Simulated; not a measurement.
A set of 12 reactions (substitution), with CCSD(T)/CBS values in kJ/mol:

```csv
reaction,ΔE
`C=C(N)O` + NH₃ → `C=C(N)N` + H₂O,-15.4
`C[O][Hf]([Cl])([N](C)C)[N](C)C` + `[CH3][SnH]([NH2])[OH]` → `C[O][SnH]([CH3])[NH2]` + `C[NH][Hf]([Cl])([O]C)[N](C)C`,37.6
`N=C(N)Br` + HI → `N=C(Br)I` + NH₃,19.7
`C[Si@H](F)[C@@H](F)Cl` + `[OH][Ge][F]` → `C[O][Ge][F]` + `F[SiH2]C(F)Cl`,113.2
`B[N](C)[GeH3]` + `C[CH2][Al]([OH])[SH]` → `C[CH2][Al]([SH])[O]C` + `B[NH][GeH3]`,30.0
`N=C(O)Br` + `[NH2][AlH2]` → `N=C(O)[NH][AlH2]` + HBr,-66.5
`O=COCO` + `S=CS` → `O=CSC=S` + `OCO`,41.1
`CS[Si]SC` + `C[N](C)[Hf]([OH])([Cl])[N](C)C` → `C[O][Hf]([Cl])([N](C)C)[N](C)C` + `CS[Si]S`,13.6
`CC#CCF` + `C=N` → `C=NC#CC` + `CF`,23.9
`CCOBS` + `OCF` → `CCOCF` + `OBS`,-7.1
`N[CH](O)[GeH2][F]` + `[SiH3]S` → `NC(O)S[SiH3]` + `[F][GeH3]`,15.2
`CCCC(=O)OC` + `[SiH3][NH][GeH3]` → `C[N]([SiH3])[GeH3]` + `CCCC(=O)O`,-1.0
```

Calculated with an electronic-structure code (gas phase, PBE0-D4/def2-TZVP geometries, no zero-point term in ΔE). CCSD(T)/CBS adds triple-zeta CCSD(T) − MP2 to the extrapolated MP2 energy (def2 sets, frozen cores). This one scheme is used for every species. Functionals use def2-TZVPP. B3LYP here is the variant with VWN-RPA as its local correlation; programs differ in this. Elements past krypton have def2 core potentials. For Br, Ge, Hf, I, Sn outer-core shells are correlated without core-valence functions, which leaves a few kJ/mol of doubt a bond. Scalar relativity is left out up to krypton. One conformer a species, not always the lowest.

**Question.** Give the mean, mean absolute and largest difference (level minus CCSD(T)/CBS, kJ/mol) for: PBE-D4, r2SCAN-D4, B3LYP-D4, ωB97M-V, B2PLYP, r2SCAN, PBE0, HF/def2-TZVPP, MP2/def2-TZVPP, CCSD(T)/def2-TZVPP, HF/def2-QZVPP, SCS-MP2/def2-QZVPP, MP2/CBS(def2), CCSD/CBS(def2). (Best estimate.)

**Answer.** The calculation gave: 
```
             level  mean  mean absolute  largest
            PBE-D4  -1.6            4.5    -18.5
         r2SCAN-D4  -0.2            5.0    -15.1
          B3LYP-D4  -1.9            5.0    -13.2
           ωB97M-V   1.3            4.2     15.9
            B2PLYP  -0.7            4.9      8.7
            r2SCAN  -0.2            5.3    -14.9
              PBE0  -0.5            5.3     18.0
     HF/def2-TZVPP  -1.1           14.8     34.7
    MP2/def2-TZVPP   0.6            2.7      7.7
CCSD(T)/def2-TZVPP   0.3            2.4     -6.9
     HF/def2-QZVPP  -1.5           14.9     33.6
SCS-MP2/def2-QZVPP  -0.6            1.5      3.8
     MP2/CBS(def2)   0.3            4.2     -6.3
    CCSD/CBS(def2)   0.3            2.3      5.7
```

The largest T1 diagnostic in the set is 0.019, for `O=CSC=S` (customary mark 0.02).

CCSD(T)/CBS is a level of theory with its own doubt, and the functionals carry their triple-zeta basis error, so these figures describe this set and don't rank the functionals.

Wall-clock times of runs on species here (2 to 25 atoms): PBE-D4/def2-TZVPP single point (46 runs), 0.25 to 23 s each on 2 to 4 threads, plus one NVIDIA H100 GPU for 8 of the runs; r2SCAN-D4/def2-TZVPP single point (46 runs), 0.45 to 27 s each on 2 to 4 threads, plus one NVIDIA H100 GPU for 8 of the runs; MP2/def2-QZVPP single point (37 runs), 3.4 to 84 s each on 2 to 4 threads, plus one NVIDIA H100 GPU for 9 of the runs; PBE0-D4/def2-TZVP vibrational analysis (30 runs), 0.8 s to 9.5 min each on 2 to 4 threads, plus one NVIDIA H100 GPU for 2 of the runs. They ran on various AMD EPYC, Arm Neoverse and Intel Xeon processors (where recorded). Some hosts and some GPUs were shared with other jobs. The program was a development build.
